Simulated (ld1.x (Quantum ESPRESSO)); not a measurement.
Results of a calculation; reference values are marked as such.
**Hardness and transferability of assorted potentials**

Generated with ld1.x 7.5 (TM, RRKJ, ultrasoft, PAW), atompaw 4.2 or ONCVPSP 4.0.1. The cutoff is in Ry: for ld1.x and atompaw files where the sum of valence levels is converged to 10 mRy in a Bessel basis, for ONCV files where the hardest occupied wave has 1 mHa per electron of residual kinetic energy. The error is the largest all-electron minus pseudo excitation energy over each file’s own test configurations (ionisations up to +4, promotions, holes and added fractions of an electron), all of which were solved. The labels leave out finer settings (local radius, basis sizes, second energies), which also bear on the numbers. Spin-polarised tests are not counted. The rows are a selection from randomly drawn settings: files with unsolved tests, undetermined cutoffs or missed reference levels are left out.

A true bound ghost makes a file unfit for plane-wave use even where its test errors are small: the radial tests pick states by their node count and pass the ghost by.

| element | potential | cutoff (Ry) | largest error (meV) | bound ghosts |
| --- | --- | --- | --- | --- |
| In | RRKJ, PBEsol, scalar-relativistic, rc 2.20/1.10/1.40 (spd), local s, core correction yes, reference 4p6 4d10 5s2 5p0 | 120 | -2322 | none |
| Np | RRKJ, PBE, scalar-relativistic, rc 1.50/2.45/3.90/1.30 (spdf), local s, core correction yes, reference 5f4 6s2 6p6 6d1 7s0 7p0 | 100 | +199 | none |

(1) Fill in the row for In: TM, PBE, scalar-relativistic, rc 1.80/2.60 (sp), local smoothed, core correction yes, reference 5s2 5p0.

(2) Fill in the row for Ag: TM, PBE, scalar-relativistic, rc 1.30/0.95/1.00 (spd), local p, core correction no, reference 4s2 4p6 4d9 5s0 5p0.

(3) Fill in the row for Hf: TM, LDA (PZ), scalar-relativistic, rc 2.25/1.80/3.20 (spd), local s, core correction no, reference 5p6 5d2.5 6s1.5 6p0.

## Answers

(1) cutoff 21 Ry, largest error -114 meV, bound ghosts: d.

(2) cutoff 160 Ry, largest error +401 meV, bound ghosts: none.

(3) cutoff 35 Ry, largest error -650 meV, bound ghosts: none.

Time and hardware: 5 timed runs behind this needed 1.6 to 3.1 s of wall time each (median 3.1 s), on one thread (processor not recorded).
